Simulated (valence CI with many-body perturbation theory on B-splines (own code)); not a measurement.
# E1 transitions of Mc CII

Level of theory: valence CI with perturbative core correlation (CI+MBPT): four valence electrons over a frozen Dirac-Fock core [Ne], a basis of 11 s, 11 p, 9 d, 7 f, 5 g, 2 h, 1 i functions for each j, with the one-electron correlation potential Σ1, the two-electron term Σ2, the three-electron term Σ3, Breit, model QED; selected CI, second order for the rest (own B-spline code, finite nucleus).

No measured spectrum was set against this ion. As an estimate, large intervals hold to a few tenths of a per cent, small ones and those within an open d or f shell to about a per cent. The start configuration was taken from a lighter ion of the sequence.

Lines 201 to 245 of 245 in falling wavelength, among levels below 69825 × 10³ cm⁻¹, chosen from the strongest by gf and those to the six lowest levels. Wavelengths and rates use the calculated energies. Electric multipoles are in the length gauge, E1 and E2 with the static RPA response of the core. Weak lines are less certain than strong ones. Lines between different terms over intervals too small for the method are left out, as are lines whose strength nearly cancels. The highest levels of a list are the least certain.

Levels are named by their leading jj configuration (3d3/2^4 stands for four electrons in 3d with j = 3/2), which in mixed levels can hold well under half, so a name can repeat and another be missing. Letters in brackets count levels of one name in rising energy.

| λ vac (nm) | Upper | Lower | A (s⁻¹) | S (a.u.) |
| --- | --- | --- | --- | --- |
| 0.2737 | (3s 3p1/2 3p3/2 3d5/2) J=1 [c] | (3s^2 3p1/2 3d3/2) J=2 | 8.16e+10 | 2.48e-06 |
| 0.2736 | (3s 3p1/2 3p3/2 3d5/2) J=1 [a] | (3s 3p1/2^2 3p3/2) J=2 | 2.01e+10 | 6.09e-07 |
| 0.2734 | (3s^2 3p3/2 3d5/2) J=2 | (3s^2 3p1/2 3p3/2) J=1 | 1.12e+10 | 5.67e-07 |
| 0.2731 | (3s 3p1/2 3p3/2 3d5/2) J=2 [b] | (3s 3p1/2^2 3p3/2) J=2 | 8.68e+11 | 4.36e-05 |
| 0.2731 | (3s 3p1/2 3p3/2 3d5/2) J=2 [c] | (3s 3p1/2^2 3p3/2) J=1 | 3.46e+11 | 1.74e-05 |
| 0.2729 | (3s 3p1/2 3p3/2 3d5/2) J=1 [c] | (3s 3p1/2^2 3p3/2) J=1 | 8.37e+10 | 2.52e-06 |
| 0.2728 | (3s 3p1/2 3p3/2 3d5/2) J=0 | (3s 3p1/2^2 3p3/2) J=1 | 3.74e+12 | 3.74e-05 |
| 0.2727 | (3s 3p1/2 3d3/2^2) J=2 [a] | (3s^2 3p1/2 3p3/2) J=2 | 7.03e+09 | 3.52e-07 |
| 0.2727 | (3s 3p1/2 3p3/2 3d5/2) J=2 [d] | (3s^2 3p1/2 3d3/2) J=2 | 1.08e+10 | 5.39e-07 |
| 0.2725 | (3s 3p1/2 3p3/2 3d5/2) J=3 [c] | (3s 3p1/2^2 3p3/2) J=2 | 1.51e+12 | 1.06e-04 |
| 0.2723 | (3s^2 3p3/2 3d5/2) J=3 | (3s^2 3p1/2 3p3/2) J=2 | 1.26e+10 | 8.77e-07 |
| 0.2721 | (3s 3p1/2 3p3/2 3d5/2) J=1 [b] | (3s 3p1/2^2 3p3/2) J=2 | 6.45e+11 | 1.92e-05 |
| 0.2719 | (3s 3p1/2 3d3/2^2) J=2 [a] | (3s^2 3p1/2 3p3/2) J=1 | 1.08e+11 | 5.36e-06 |
| 0.2719 | (3s 3p1/2 3p3/2 3d5/2) J=2 [d] | (3s 3p1/2^2 3p3/2) J=1 | 3.12e+11 | 1.55e-05 |
| 0.2710 | (3s^2 3p3/2 3d5/2) J=1 | (3s^2 3p1/2 3p3/2) J=2 | 5.66e+11 | 1.67e-05 |
| 0.2708 | (3s 3p1/2 3p3/2 3d5/2) J=2 [c] | (3s 3p1/2^2 3p3/2) J=2 | 1.13e+11 | 5.55e-06 |
| 0.2706 | (3s 3p1/2 3p3/2 3d5/2) J=3 [d] | (3s 3p1/2^2 3p3/2) J=2 | 8.72e+09 | 5.98e-07 |
| 0.2706 | (3s 3p1/2 3p3/2 3d5/2) J=1 [c] | (3s 3p1/2^2 3p3/2) J=2 | 2.63e+10 | 7.72e-07 |
| 0.2703 | (3s 3p1/2 3d3/2^2) J=3 | (3s^2 3p1/2 3p3/2) J=2 | 3.26e+11 | 2.23e-05 |
| 0.2703 | (3s^2 3p3/2 3d5/2) J=1 | (3s^2 3p1/2 3p3/2) J=1 | 3.30e+10 | 9.66e-07 |
| 0.2702 | (3p1/2^2 3p3/2 3d3/2) J=2 | (3s^2 3p1/2 3p3/2) J=2 | 3.65e+10 | 1.78e-06 |
| 0.2699 | (3p1/2^2 3p3/2 3d3/2) J=0 | (3s^2 3p1/2 3p3/2) J=1 | 1.06e+11 | 1.03e-06 |
| 0.2698 | (3p1/2^2 3p3/2 3d3/2) J=1 | (3s^2 3p1/2 3p3/2) J=2 | 1.10e+10 | 3.19e-07 |
| 0.2697 | (3p1/2^2 3d3/2^2) J=2 | (3s^2 3p1/2 3d3/2) J=2 | 1.48e+11 | 7.15e-06 |
| 0.2697 | (3s^2 3d3/2 3d5/2) J=3 | (3s^2 3p1/2 3d3/2) J=2 | 1.27e+09 | 8.59e-08 |
| 0.2696 | (3s 3p1/2 3p3/2 3d5/2) J=2 [d] | (3s 3p1/2^2 3p3/2) J=2 | 5.41e+11 | 2.62e-05 |
| 0.2694 | (3p1/2^2 3p3/2 3d3/2) J=2 | (3s^2 3p1/2 3p3/2) J=1 | 5.53e+10 | 2.67e-06 |
| 0.2691 | (3p1/2^2 3p3/2 3d3/2) J=1 | (3s^2 3p1/2 3p3/2) J=1 | 8.78e+10 | 2.53e-06 |
| 0.2690 | (3p1/2^2 3d3/2^2) J=2 | (3s 3p1/2^2 3p3/2) J=1 | 3.01e+11 | 1.45e-05 |
| 0.2688 | (3s^2 3d3/2 3d5/2) J=2 | (3s^2 3p1/2 3d3/2) J=2 | 8.15e+10 | 3.91e-06 |
| 0.2685 | (3p1/2^2 3p3/2 3d3/2) J=3 | (3s^2 3p1/2 3p3/2) J=2 | 7.32e+09 | 4.89e-07 |
| 0.2683 | (3s^2 3d3/2 3d5/2) J=1 | (3s^2 3p1/2 3d3/2) J=2 | 1.27e+10 | 3.62e-07 |
| 0.2681 | (3s^2 3d3/2 3d5/2) J=2 | (3s 3p1/2^2 3p3/2) J=1 | 4.07e+10 | 1.93e-06 |
| 0.2675 | (3s^2 3d3/2 3d5/2) J=1 | (3s 3p1/2^2 3p3/2) J=1 | 7.91e+09 | 2.24e-07 |
| 0.2667 | (3p1/2^2 3d3/2^2) J=2 | (3s 3p1/2^2 3p3/2) J=2 | 1.02e+10 | 4.77e-07 |
| 0.2667 | (3s^2 3d3/2 3d5/2) J=3 | (3s 3p1/2^2 3p3/2) J=2 | 1.82e+11 | 1.19e-05 |
| 0.2662 | (3p1/2^2 3d3/2^2) J=0 | (3s 3p1/2^2 3p3/2) J=1 | 6.63e+10 | 6.17e-07 |
| 0.2658 | (3s^2 3d3/2 3d5/2) J=2 | (3s 3p1/2^2 3p3/2) J=2 | 1.25e+09 | 5.81e-08 |
| 0.2653 | (3s^2 3d3/2 3d5/2) J=1 | (3s 3p1/2^2 3p3/2) J=2 | 1.83e+11 | 5.05e-06 |
| 0.2646 | (3s 3p1/2 3d3/2^2) J=0 | (3s^2 3p1/2 3p3/2) J=1 | 8.45e+09 | 7.73e-08 |
| 0.2641 | (3s 3p1/2 3d3/2^2) J=2 [b] | (3s^2 3p1/2 3p3/2) J=2 | 4.07e+10 | 1.85e-06 |
| 0.2638 | (3s 3p1/2 3d3/2^2) J=1 [b] | (3s^2 3p1/2 3p3/2) J=1 | 5.42e+09 | 1.47e-07 |
| 0.2634 | (3s 3p1/2 3d3/2^2) J=2 [b] | (3s^2 3p1/2 3p3/2) J=1 | 1.13e+11 | 5.08e-06 |
| 0.1679 | (3s 3p1/2 3p3/2^2) J=1 [b] | (3s^2 3p1/2^2) J=0 | 7.34e+10 | 5.15e-07 |
| 0.1536 | (3s^2 3p3/2 3d5/2) J=1 | (3s^2 3p1/2^2) J=0 | 1.20e+10 | 6.42e-08 |

Timing: the run behind this took 3.2 min on one thread of Arm Neoverse V2. The host was shared, so the time is rough.
